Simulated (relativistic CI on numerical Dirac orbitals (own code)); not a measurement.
Energy levels of Np XXXIV

Computed by Dirac-Coulomb-Breit CI, KLI orbitals optimised for each configuration, model QED, unscaled Slater integrals (own radial code, finite nucleus).

CI space (outside the closed core [Ar] 3d10 4s2): 4p6.4d10.4f14, 4p6.4d10.4f13.5s, 4p6.4d10.4f12.5s2, 4p6.4d10.4f13.5p, 4p6.4d10.4f12.5s.5p, 4p6.4d10.4f12.5p2, 4p6.4d10.4f13.5d, 4p6.4d10.4f12.5s.5d, 4p6.4d9.4f13.5s2, 4p6.4d9.4f14.5s, 4p6.4d10.4f12.5p.5d, 4p6.4d10.4f13.5f, 4p6.4d9.4f13.5s.5p, 4p6.4d10.4f13.6s, 4p6.4d9.4f14.5p, 4p6.4d10.4f12.5d2, 4p6.4d10.4f13.6p, 4p6.4d10.4f13.5g, 4p6.4d9.4f13.5p2, 4p6.4d9.4f13.5s.5d, 4p6.4d10.4f13.6d, 4p6.4d8.4f14.5s2, 4p5.4d10.4f13.5s2, 4p6.4d9.4f14.5d, 4p6.4d9.4f13.5p.5d, 4p6.4d10.4f13.6f, 4p6.4d10.4f13.7s, 4p6.4d8.4f14.5s.5p, 4p5.4d10.4f13.5s.5p, 4p5.4d10.4f14.5s, 4p6.4d10.4f13.7p, 4p6.4d9.4f13.5d2, 4p6.4d9.4f14.5f, 4p6.4d8.4f14.5p2, 4p5.4d10.4f13.5p2, 4p6.4d8.4f14.5s.5d. Levels of other configurations are missing.

```csv
No.,Configuration,Term,J,E (Ry),%,Landé g,jj configuration (%)
1,4p6.4d10.4f14,1S,0,0.0000,100,,closed (100)
2,4p6.4d10.4f13.5s,3F°,4,12.4109,100,1.245,4f7/2^7 5s (100)
3,4p6.4d10.4f13.5s,1F°,3,12.4751,50,1.036,4f7/2^7 5s (99)
4,4p6.4d10.4f13.5s,3F°,2,13.3085,100,0.660,4f5/2^5 4f7/2^8 5s (100)
5,4p6.4d10.4f13.5s,3F°,3,13.3653,50,1.037,4f5/2^5 4f7/2^8 5s (99)
6,4p6.4d10.4f13.5p,3D,3,17.6262,58,1.207,4f7/2^7 5p1/2 (100)
7,4p6.4d10.4f13.5p,3G,4,17.6748,43,1.075,4f7/2^7 5p1/2 (100)
8,4p6.4d10.4f13.5p,3G,3,18.5352,75,0.815,4f5/2^5 4f7/2^8 5p1/2 (100)
9,4p6.4d10.4f13.5p,3F,2,18.6289,42,0.894,4f5/2^5 4f7/2^8 5p1/2 (100)
10,4p6.4d10.4f13.5p,3G,5,23.5359,100,1.196,4f7/2^7 5p3/2 (100)
11,4p6.4d10.4f13.5p,1D,2,23.5591,52,1.066,4f7/2^7 5p3/2 (98)
12,4p6.4d10.4f13.5p,1F,3,23.6682,43,1.133,4f7/2^7 5p3/2 (100)
13,4p6.4d10.4f13.5p,3F,4,23.7794,72,1.177,4f7/2^7 5p3/2 (100)
14,4p6.4d10.4f13.5p,3D,1,24.3185,100,0.491,4f5/2^5 4f7/2^8 5p3/2 (100)
15,4p6.4d10.4f13.5p,3G,4,24.4879,53,1.034,4f5/2^5 4f7/2^8 5p3/2 (100)
16,4p6.4d10.4f13.5p,3F,2,24.5743,56,0.855,4f5/2^5 4f7/2^8 5p3/2 (98)
17,4p6.4d10.4f13.5p,3F,3,24.6604,49,0.991,4f5/2^5 4f7/2^8 5p3/2 (100)
18,4p6.4d10.4f12.5s2,3H,6,25.4574,95,1.154,4f7/2^6 (96)
19,4p6.4d10.4f12.5s2,3F,4,25.5721,60,1.137,4f7/2^6 (99)
20,4p6.4d10.4f12.5s2,1D,2,25.9761,52,1.016,4f7/2^6 (95)
21,4p6.4d10.4f12.5s2,3H,5,26.3138,99,1.028,4f5/2^5 4f7/2^7 (99)
22,4p6.4d10.4f12.5s2,3F,4,26.4478,36,1.026,4f5/2^5 4f7/2^7 (99)
23,4p6.4d10.4f12.5s2,3F,3,26.4852,99,1.078,4f5/2^5 4f7/2^7 (99)
24,4p6.4d10.4f12.5s2,3P,0,26.6287,68,,4f7/2^6 (93)
25,4p6.4d10.4f12.5s2,3P,2,26.8545,57,1.139,4f5/2^5 4f7/2^7 (88)
26,4p6.4d10.4f12.5s2,1I,6,26.9858,95,1.002,4f5/2^5 4f7/2^7 (96)
27,4p6.4d10.4f12.5s2,3P,1,27.1131,99,1.496,4f5/2^5 4f7/2^7 (99)
28,4p6.4d10.4f12.5s2,3H,4,27.2822,66,0.871,4f5/2^4 4f7/2^8 (99)
29,4p6.4d10.4f12.5s2,1D,2,27.6674,47,0.995,4f5/2^4 4f7/2^8 (92)
30,4p6.4d10.4f12.5s2,1S,0,28.5816,68,,4f5/2^4 4f7/2^8 (93)
31,4p6.4d10.4f12.5s.5p,5G°,6,30.0524,42,1.207,4f7/2^6 5s 5p1/2 (97)
32,4p6.4d10.4f12.5s.5p,3G°,4,30.1813,21,1.189,4f7/2^6 5s 5p1/2 (100)
33,4p6.4d10.4f12.5s.5p,3I°,7,30.4357,44,1.184,4f7/2^6 5s 5p1/2 (96)
34,4p6.4d10.4f12.5s.5p,3I°,6,30.4547,26,1.112,4f7/2^6 5s 5p1/2 (95)
35,4p6.4d10.4f12.5s.5p,3G°,5,30.4773,36,1.133,4f7/2^6 5s 5p1/2 (94)
36,4p6.4d10.4f12.5s.5p,3G°,5,30.5561,37,1.187,4f7/2^6 5s 5p1/2 (98)
37,4p6.4d10.4f12.5s.5p,3F°,3,30.5724,25,1.075,4f7/2^6 5s 5p1/2 (98)
38,4p6.4d10.4f12.5s.5p,3F°,4,30.5755,23,1.095,4f7/2^6 5s 5p1/2 (98)
39,4p6.4d10.4f12.5s.5p,3F°,2,30.5925,27,1.042,4f7/2^6 5s 5p1/2 (95)
40,4p6.4d10.4f12.5s.5p,3D°,1,30.9364,45,0.792,4f7/2^6 5s 5p1/2 (92)
41,4p6.4d10.4f12.5s.5p,5I°,5,30.9525,28,1.021,4f5/2^5 4f7/2^7 5s 5p1/2 (97)
42,4p6.4d10.4f12.5s.5p,3F°,3,30.9623,27,1.141,4f7/2^6 5s 5p1/2 (89)
43,4p6.4d10.4f12.5s.5p,3F°,2,30.9763,26,1.042,4f7/2^6 5s 5p1/2 (93)
44,4p6.4d10.4f12.5s.5p,3G°,4,31.0582,23,1.027,4f5/2^5 4f7/2^7 5s 5p1/2 (98)
45,4p6.4d10.4f12.5s.5p,5F°,3,31.1104,21,1.108,4f5/2^5 4f7/2^7 5s 5p1/2 (92)
```

Energies count from the lowest computed level; ° marks odd parity. Filled j subshells are mostly left out of the jj labels.

The mean weight of the leading LS term, summed over parents, in these 45 levels is 56 %, and that of the leading jj configuration (from the same eigenvectors) 97 %, so the LS labels are nominal.

At this charge energies of transitions that change n are usually good to better than 1 %, and those within a shell (Δn = 0) to a few per cent.

LS names give the leading component of a level, which can be under half, so a name can repeat, a term be missing and a line seem to break the LS rules.

The calculation behind this took 8.3 s (wall time) on one thread (processor not recorded).
